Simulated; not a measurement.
Spin polarisation of the 7s1 shell in neutral roentgenium. Start: [Rn] 5f14 6d10 7s(up 0.5, down 0.5); electrons of 7s are moved from spin down to spin up, other shells keep equal spins. Method: scalar-relativistic Kohn-Sham, SCAN, spin-polarised, spherical densities, finite nucleus; meta-GGA in the generalised Kohn-Sham scheme; Fermi nuclear charge, rms radius of each element as measured or else 0.836 A^(1/3) + 0.57 fm; computed with a radial shooting solver on a logarithmic mesh with Libxc functionals.

| moment (Bohr magnetons) | E - E(0) (eV) | e(7s up) (eV) | e(7s down) (eV) | 6d down minus up (eV) |
|---|---|---|---|---|
| 0 | 0.000 | -8.723 | -8.723 | 0.000 |
| 0.25 | -0.008 | -8.765 | -8.645 | 0.020 |
| 0.5 | -0.030 | -8.776 | -8.535 | 0.045 |
| 0.75 | -0.068 | -8.768 | -8.398 | 0.081 |

At moment 0.75 the spin-polarisation energy is -0.068 eV and the 7s exchange splitting 0.370 eV, that is 0.493 eV per Bohr magneton; E = -I m^2/4 would give I = 0.483 eV.

Timing: 5 timed runs behind this took 0.33 s of wall time each, on one thread (processor not recorded).
